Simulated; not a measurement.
The numbers below are computed, except where a source is named.
Polarisability of neutral curium, [Rn] 5f7 6d1 7s2, at imaginary frequency. Code: a radial shooting solver on a logarithmic mesh with Libxc functionals. Model: scalar-relativistic Kohn-Sham, PBE, spin-polarised, spherical densities, finite nucleus; open shells are filled with parallel spins first (spin-orbit coupling, left out, can overturn this in heavy ions); Fermi nuclear charge, rms radius 5.8153 fm. Response by self-consistent Sternheimer equations with the Hartree and adiabatic LDA kernel, the relativistic mass of each level held fixed and spin-orbit coupling left out.

w (hartree)  alpha1(iw) (bohr^3)
0.00266                    135.3
0.0143                     132.9
0.0360                     122.7
0.0697                     103.4
0.118                      78.25
0.186                      53.55
0.280                      34.49
0.413                      21.80
0.605                      13.83
0.892                      8.777
1.35                       5.384
2.12                       3.034
3.59                       1.472
6.94                      0.5450
17.5                      0.1199

Static values: alpha1 = 135.4 bohr^3 (20.07 angstrom^3; uncoupled 260.6). C6 = 2053, triple-dipole C9 = 188700 atomic units. One-pole (London) frequency 4 C6 / (3 alpha1^2) = 0.149 hartree, against 0.090 for minus the highest occupied eigenvalue. Recommended static value: 144 bohr^3 (Schwerdtfeger and Nagle, 2023 table).

Cost: the run behind this took 1.9 s on one thread (processor not recorded).
